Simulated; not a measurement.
Input:

Input:
```yaml
crystal:
  periodic: [false, false, false]
  atoms:
    - {symbol: C, position_ang: [-1.53987489, 0.03915439, 0.09174102]}
    - {symbol: C, position_ang: [-0.36193975, -0.37539377, -0.77845974]}
    - {symbol: C, position_ang: [0.96532681, -0.11600465, -0.24776119]}
    - {symbol: O, position_ang: [1.20764649, 0.42101830, 0.86771278]}
    - {symbol: H, position_ang: [-1.54887711, -0.49308341, 1.04573096]}
    - {symbol: H, position_ang: [-1.55404977, 1.11655263, 0.27192710]}
    - {symbol: H, position_ang: [-2.47047873, -0.20749115, -0.41510041]}
    - {symbol: H, position_ang: [-0.37059478, 0.09573811, -1.77631676]}
    - {symbol: H, position_ang: [-0.36563074, -1.44897971, -1.03372118]}
    - {symbol: H, position_ang: [1.86558377, -0.37963425, -0.80217097]}
    - {symbol: H, position_ang: [0.40180237, 0.66221553, 1.37482849]}
basis:
  gaussian:
    orbitals: def2-TZVPD
hamiltonian:
  xc: {name: PBE0}
total_charge: 1
output: {forces: true}
```

Question: Which total energy does the run end on?

Answer: -193.30720 Eh (PBE0/def2-TZVPD). The basis has 214 functions.

It need not be the lowest isomer of its formula.
